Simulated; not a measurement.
Reactions of `[NH2][W]([NH2])(=[S])=[S]`.

Isolated molecules relaxed with PBE0-D4/def2-TZVP; ΔE leaves out vibrations. CCSD(T)/CBS adds triple-zeta CCSD(T) − MP2 to the extrapolated MP2 energy (def2 sets, frozen cores). Functionals use def2-TZVPP. def2 core potentials past Kr. For Ge, In, W, Y outer-core shells are correlated without core-valence functions, which leaves a few kJ/mol of doubt a bond. Scalar relativity is left out up to krypton. One conformer a species, not always the lowest.

```tsv
reaction	CCSD(T)/CBS(def2) (kcal/mol)
`[NH2][W]([NH2])(=[S])=[S]` + `[CH3][GeH2][CH2]N` → `[CH3][W]([NH2])(=[S])=[S]` + `N[CH2][GeH2][NH2]`	13.7
`[NH2][W]([NH2])(=[S])=[S]` + `[F][In]([F])[Cl]` → `[NH2][W](=[S])(=[S])[Cl]` + `[NH2][In]([F])[F]`	6.1
`[NH2][W]([NH2])(=[S])=[S]` + `C[O][Y]([OH])[OH]` → `C[O][W]([NH2])(=[S])=[S]` + `[NH2][Y]([OH])[OH]`	9.6
`[NH2][W]([NH2])(=[S])=[S]` + `C=C[Si](O)([SiH3])[SiH3]` → `[NH2][W]([OH])(=[S])=[S]` + `C=C[Si](N)([SiH3])[SiH3]`	?
`[NH2][W]([NH2])(=[S])=[S]` + `BCC(C)C` → `[CH3][W]([NH2])(=[S])=[S]` + `BCC(C)N`	23.0
`[NH2][W]([NH2])(=[S])=[S]` + `COC(O)(F)F` → `C[O][W]([NH2])(=[S])=[S]` + `NC(O)(F)F`	-5.8
`[NH2][W]([NH2])(=[S])=[S]` + `[SiH3][AlH][Cl]` → `[NH2][W](=[S])(=[S])[Cl]` + `[NH2][AlH][SiH3]`	1.8
`[NH2][W]([NH2])(=[S])=[S]` + `CB(O)F` → `[NH2][W]([OH])(=[S])=[S]` + `CB(N)F`	?
```

Q: Fill in the missing values. (Best estimate.)

A: The calculation gave: `[NH2][W]([NH2])(=[S])=[S]` + `C=C[Si](O)([SiH3])[SiH3]` → `[NH2][W]([OH])(=[S])=[S]` + `C=C[Si](N)([SiH3])[SiH3]`: +3.4 kcal/mol; `[NH2][W]([NH2])(=[S])=[S]` + `CB(O)F` → `[NH2][W]([OH])(=[S])=[S]` + `CB(N)F`: -0.5 kcal/mol.

Largest T1 diagnostic: 0.022, for `[NH2][W]([OH])(=[S])=[S]`.

Wall-clock times of runs on species here (4 to 17 atoms): PBE0-D4/def2-TZVPP single point (21 runs), 1.8 to 5.5 s each on 2 to 8 threads, plus one NVIDIA H100 GPU for 2 of the runs; CCSD(T)/def2-TZVPP single point (21 runs), 3.1 s to 17 min each on 2 to 8 threads, plus one NVIDIA H100 GPU for 3 of the runs. They ran on various AMD EPYC and Arm Neoverse processors (where recorded). Some hosts and some GPUs were shared, and the program was a development build.
